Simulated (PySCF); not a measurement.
Cartesian coordinates in Å; atom numbers follow the order of the lines, from 1:
```xyz
13

W     0.0060   -0.0047    0.0014
C    -0.0189   -0.0131    2.0515
S    -0.0466   -0.0173    3.5989
C     0.0186    0.0086   -2.0486
S     0.0235    0.0226   -3.5963
C     2.0849   -0.0040    0.0195
O     3.2257   -0.0036    0.0313
C    -2.0721   -0.0079   -0.0174
O    -3.2128   -0.0112   -0.0299
C     0.0022    2.0730    0.0125
O    -0.0019    3.2138    0.0192
C     0.0096   -2.0837   -0.0083
O     0.0125   -3.2246   -0.0115
```

- shieldings: GIAO B3LYP/pcSseg-1 (def2-TZVP on W)
- geometry from PBE0-D3(BJ)/def2-SVP
- code: PySCF
- no solvent, scalar relativity only through the core potential, single conformer, equivalent nuclei averaged

Scale: 13C against TMS; 33S against CS2; 17O against H2O (reference shieldings calculated alike).

| atoms | nucleus | count | δ (ppm) |
| --- | --- | --- | --- |
| S3/S5 | 33S | 2 | 387 |
| C2/C4 | 13C | 2 | ? |
| C6/C8/C10/C12 | 13C | 4 | 212.3 |
| O7/O9/O11/O13 | 17O | 4 | ? |

Question: Complete the table.

Answer: 
- C2/C4: 339.0 ppm, carbon bonded to S, W
- O7/O9/O11/O13: 419.3 ppm, oxygen bonded to C

W is described by an effective core potential, so it has no shielding of its own here; spin–orbit effects on the atoms bonded to it, which can be large, are absent, and the values of these neighbours are rough. Shifts are as computed, not scaled to solution data. Of 1309 compounds with measured shifts, 239 miss one by over three times the rms of a fit or turn the order of signals round; such compounds aren't used in these exercises. Unscaled 17O shifts of doubly bonded oxygen tend to come out too high, by tens of ppm or more. Experimental scales use liquid or dissolved standards, which lie at an offset from isolated H2O (liquid H2O: subtract about 36 ppm).

Run time: the B3LYP/pcSseg-1 W:def2-TZVP NMR shielding run behind this (13 atoms in its input) took 56 s (wall time) on one thread of Arm Neoverse V2, with a peak memory of 1.5 GiB. The host was shared with other jobs.
